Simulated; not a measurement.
The numbers below are computed, except where a source is named.
Species: Th3+. Configuration: [Xe] 4f14 5d10 5f1 6p6 7s2 (not the ground configuration). Code: a radial shooting solver on a logarithmic mesh with Libxc functionals. Model: non-relativistic Kohn-Sham, BP86, spin-unpolarised, spherical densities, point nucleus; relativity is left out, which matters for an element this heavy.

Normalised radial functions P(r) = r R(r), r in bohr:

r	5p	6s
0.001222	0.0025	0.0350
0.001423	0.0034	0.0400
0.00167	0.0047	0.0458
0.001959	0.0063	0.0523
0.002281	0.0085	0.0591
0.002677	0.0114	0.0667
0.003116	0.0152	0.0744
0.003657	0.0204	0.0828
0.004257	0.0269	0.0907
0.004996	0.0358	0.0986
0.005862	0.0474	0.1054
0.006825	0.0615	0.1103
0.008009	0.0801	0.1128
0.009324	0.1021	0.1117
0.01094	0.1303	0.1055
0.01274	0.1621	0.0937
0.01495	0.2006	0.0738
0.01754	0.2433	0.0456
0.02042	0.2854	0.0109
0.02396	0.3276	-0.0325
0.0279	0.3599	-0.0777
0.03274	0.3777	-0.1241
0.03811	0.3701	-0.1603
0.04473	0.3258	-0.1810
0.05249	0.2360	-0.1742
0.0611	0.1063	-0.1355
0.0717	-0.0691	-0.0597
0.08348	-0.2518	0.0378
0.09796	-0.4232	0.1469
0.114	-0.5207	0.2283
0.1338	-0.5062	0.2564
0.157	-0.3428	0.2004
0.1828	-0.0614	0.0686
0.2146	0.3019	-0.1183
0.2498	0.6078	-0.2808
0.2931	0.7650	-0.3600
0.3412	0.6753	-0.2984
0.4004	0.3201	-0.0905
0.4699	-0.2147	0.1952
0.5471	-0.7444	0.4312
0.642	-1.1639	0.5288
0.7474	-1.3321	0.4189
0.877	-1.2533	0.1086
1.021	-1.0060	-0.2807
1.198	-0.6806	-0.6593
1.406	-0.3910	-0.8945
1.637	-0.1970	-0.9392
1.921	-0.0797	-0.8182
2.236	-0.0277	-0.6106
2.624	-0.0072	-0.3799
3.055	-0.0016	-0.2058
3.585	-0.0002	-0.0897
4.207	0.0000	-0.0316
4.898	0.0000	-0.0093
5.748	0.0000	-0.0019
6.691	0.0000	-0.0003
7.852	0.0000	0.0000
9.141	0.0000	0.0000
10.73	0.0000	0.0000

5p: eigenvalue -207.10 eV, 3 radial nodes at r = 0.0675, 0.188, 0.442 bohr, <r> = 0.822 bohr, 90 % of the charge inside 1.17 bohr. 6s (empty): eigenvalue -63.342 eV, 5 radial nodes at r = 0.0213, 0.0789, 0.194, 0.422, 0.917 bohr, <r> = 1.69 bohr, 90 % of the charge inside 2.38 bohr.

Run time: the run behind this took 0.14 s of wall time on one thread (processor not recorded).
